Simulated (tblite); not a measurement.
C6H8N2.
Atom-mapped SMILES: `[CH3:1]/[CH:2]=[CH:3]/[c:4]1[cH:5][nH:6][cH:7][n:8]1` (hydrogens: H9, H10, H11 on C1; H12 on C2; H13 on C3; H14 on C5; H15 on N6; H16 on C7)

Computed with GFN2-xTB (tblite), gas phase: Langevin dynamics at 200 K from the optimised GFN2-xTB geometry, time step 0.5 fs, friction 0.01 fs⁻¹, 2000 steps.

Start geometry:
```
atom  x, y, z in Å
C1      3.003   -0.618   -0.420
C2      1.538   -0.397   -0.568
C3      0.722   -0.033    0.417
C4     -0.696    0.174    0.239
C5     -1.624    0.552    1.181
N6     -2.823    0.615    0.529
C7     -2.579    0.277   -0.762
N8     -1.326    0.009   -0.967
H9      3.555    0.046   -1.085
H10     3.260   -1.641   -0.695
H11     3.326   -0.438    0.603
H12     1.121   -0.547   -1.554
H13     1.094    0.130    1.421
H14    -1.526    0.774    2.224
H15    -3.709    0.865    0.936
H16    -3.344    0.241   -1.512
```

The statistics below take the 31 frames saved every 25 fs from 250 to 1000 fs; their kinetic temperature (all 3N coordinates) averages 224 K.

**Question.** How do the bond lengths spread?

**Answer.** 
| bond | start (Å) | mean (Å) | standard deviation (Å) | shortest (Å) | longest (Å) |
| --- | --- | --- | --- | --- | --- |
| C1–C2 | 1.489 | 1.490 | 0.022 | 1.442 | 1.533 |
| C2=C3 | 1.330 | 1.337 | 0.018 | 1.300 | 1.372 |
| C3–C4 | 1.444 | 1.458 | 0.024 | 1.391 | 1.514 |
| C4–C5 | 1.375 | 1.372 | 0.021 | 1.329 | 1.423 |
| C5–N6 | 1.367 | 1.348 | 0.018 | 1.299 | 1.382 |
| N6–C7 | 1.357 | 1.343 | 0.021 | 1.310 | 1.397 |
| C7–N8 | 1.298 | 1.288 | 0.021 | 1.246 | 1.339 |
| C4–N8 | 1.371 | 1.391 | 0.019 | 1.351 | 1.436 |
| C1–H9 | 1.090 | 1.091 | 0.023 | 1.049 | 1.138 |
| C1–H10 | 1.090 | 1.094 | 0.029 | 1.036 | 1.148 |
| C1–H11 | 1.088 | 1.086 | 0.021 | 1.044 | 1.125 |
| C2–H12 | 1.081 | 1.083 | 0.019 | 1.043 | 1.124 |
| C3–H13 | 1.083 | 1.082 | 0.014 | 1.053 | 1.106 |
| C5–H14 | 1.070 | 1.072 | 0.016 | 1.042 | 1.106 |
| N6–H15 | 1.007 | 1.007 | 0.020 | 0.962 | 1.044 |
| C7–H16 | 1.072 | 1.075 | 0.038 | 1.016 | 1.165 |

**Question.** Give the same statistics for bond angles, one of each kind among heavy atoms.

**Answer.** 
```json
{"angle": "C1–C2–C3", "start (°)": "124.8", "mean (°)": "124.3", "standard deviation (°)": "3.9", "smallest (°)": "116.8", "largest (°)": "135.1"}
{"angle": "C2–C3–C4", "start (°)": "123.4", "mean (°)": "122.8", "standard deviation (°)": "3.3", "smallest (°)": "115.6", "largest (°)": "128.6"}
{"angle": "C3–C4–C5", "start (°)": "128.1", "mean (°)": "129.6", "standard deviation (°)": "3.5", "smallest (°)": "123.2", "largest (°)": "136.6"}
{"angle": "C3–C4–N8", "start (°)": "122.9", "mean (°)": "122.0", "standard deviation (°)": "3.4", "smallest (°)": "116.2", "largest (°)": "128.7"}
{"angle": "C5–C4–N8", "start (°)": "109.1", "mean (°)": "108.1", "standard deviation (°)": "1.7", "smallest (°)": "104.9", "largest (°)": "112.0"}
{"angle": "C4–C5–N6", "start (°)": "106.1", "mean (°)": "106.5", "standard deviation (°)": "1.6", "smallest (°)": "103.5", "largest (°)": "110.2"}
{"angle": "C5–N6–C7", "start (°)": "106.6", "mean (°)": "107.0", "standard deviation (°)": "1.6", "smallest (°)": "102.7", "largest (°)": "110.0"}
{"angle": "N6–C7–N8", "start (°)": "112.1", "mean (°)": "112.7", "standard deviation (°)": "1.3", "smallest (°)": "110.9", "largest (°)": "116.8"}
{"angle": "C4–N8–C7", "start (°)": "106.2", "mean (°)": "105.4", "standard deviation (°)": "1.5", "smallest (°)": "101.4", "largest (°)": "108.2"}
```

**Question.** How far does each atom move about its mean position (frames aligned on the start, all atoms weighted alike), and what rms force does it feel?

**Answer.** 
```
atom  rms displacement (Å)  rms force (eV/Å)
  C1                  0.08              1.61
  C2                  0.14              1.56
  C3                  0.17              1.52
  C4                  0.14              1.66
  C5                  0.10              1.93
  N6                  0.09              1.95
  C7                  0.11              2.15
  N8                  0.16              1.84
  H9                  0.73              0.81
 H10                  0.79              0.97
 H11                  0.82              0.77
 H12                  0.30              0.71
 H13                  0.32              0.65
 H14                  0.20              0.66
 H15                  0.18              0.94
 H16                  0.19              1.30
```

The displacements run from 0.08 to 0.82 Å, the largest at H11.

**Question.** Follow the torsion C2–C3–C4–C5 through every second one of these frames.

**Answer.** 
```csv
t (fs),C2–C3–C4–C5 (°)
250,-170
300,168
350,162
400,160
450,148
500,147
550,170
600,-174
650,-174
700,-160
750,-159
800,169
850,164
900,178
950,170
1000,162
```

Largest departure from the start value over all these frames: C2–C3–C4–C5 33° (start 180°).

**Question.** How widely does the potential energy scatter, against a harmonic estimate?

**Answer.** Mean 0.42 eV above the start, standard deviation 0.100 eV, range 0.27 to 0.62 eV. For 42 classical harmonic modes at 200 K the canonical values are 42kT/2 = 0.36 eV and kT·√(42/2) = 0.079 eV.

The run is classical and short, so these are rough statistics of one trajectory.

What follows is the cost of the whole dynamics run. Time: 11 s wall; peak memory 0.18 GiB. Hardware: Arm Neoverse V1, one thread, shared host with 32 logical CPUs at a one-minute load of 13.
